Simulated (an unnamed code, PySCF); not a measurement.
Energy difference R1 + R2 → P1, each structure at its B3LYP-D3(BJ)/def2-TZVP stationary point, reached from a drawn start (curvature not checked).
R1, C3H9Al (SMILES [CH3][Al]([CH3])[CH3]) (charge 0, multiplicity 1):
```xyz
13

Al    -0.026    -0.002     0.001
C     -0.232     1.939     0.204
C      1.773    -0.777     0.130
C     -1.570    -1.165    -0.333
H      0.314     2.473    -0.582
H      0.194     2.283     1.152
H     -1.271     2.272     0.167
H      2.495    -0.225    -0.480
H      1.812    -1.826    -0.170
H      2.141    -0.720     1.161
H     -1.561    -1.517    -1.372
H     -1.540    -2.064     0.290
H     -2.529    -0.670    -0.169
```
P1, C3H11AlO (SMILES O.[CH3][Al]([CH3])[CH3]) (charge 0, multiplicity 1, Z-matrix in Å and degrees):
```
Al
C 1 1.9695
H 2 1.0944 1 112.40
H 2 1.0945 3 107.33 1 124.06
H 2 1.0954 3 106.60 4 113.91
C 1 1.9813 2 117.95 3 164.76
H 6 1.0952 1 110.78 2 71.06
H 6 1.0958 7 106.10 1 -123.37
H 6 1.0962 7 105.78 8 -114.04
C 1 1.9814 2 117.96 3 -43.40
H 10 1.0952 1 110.78 2 -71.04
H 10 1.0958 11 106.09 1 123.36
H 10 1.0962 11 105.78 12 114.04
O 1 2.0707 2 102.28 3 60.66
H 14 0.9662 1 111.48 2 119.68
H 14 0.9662 15 107.62 1 -122.45
```
R2: H2O (SMILES O), charge 0, multiplicity 1.

| level | reaction energy (kcal/mol) |
|---|---|
| PBE/def2-TZVPPD | -13.86 |
| PBE-D3(BJ)/def2-TZVPPD | -15.63 |
| PBE-D4/def2-TZVPPD | -15.65 |
| BLYP/def2-TZVPPD | -10.64 |
| revPBE/def2-TZVPPD | -10.31 |
| r2SCAN/def2-TZVPPD | -17.48 |
| r2SCAN-D3(BJ)/def2-TZVPPD | -18.09 |
| r2SCAN-D4/def2-TZVPPD | -18.02 |
| B3LYP/def2-TZVPPD | -12.95 |
| PBE0/def2-TZVPPD | -15.31 |
| PBE0-D3(BJ)/def2-TZVPPD | -16.93 |
| PBE0-D4/def2-TZVPPD | -16.88 |
| BHLYP-D4/def2-TZVPPD | -17.38 |
| CAM-B3LYP-D4/def2-TZVPPD | -16.94 |
| wB97M-V/def2-TZVPPD | -17.26 |
| B2PLYP/def2-TZVPPD | -14.86 |
| B2PLYP-D3(BJ)/def2-TZVPPD | -16.29 |
| B2PLYP-D4/def2-TZVPPD | -16.14 |
| SCS-MP2/aug-cc-pV(D+d)Z | -16.48 |
| CCSD(T)/aug-cc-pV(D+d)Z | -17.45 |

P less R. No zero-point or thermal terms. One arrangement of each flexible species, with no search for the lowest. No counterpoise correction.

Correlated levels freeze the cores.

Programs: the unnamed code with Gaussian orbitals; PySCF for the D3/D4 terms. Each number belongs to the level named beside it.
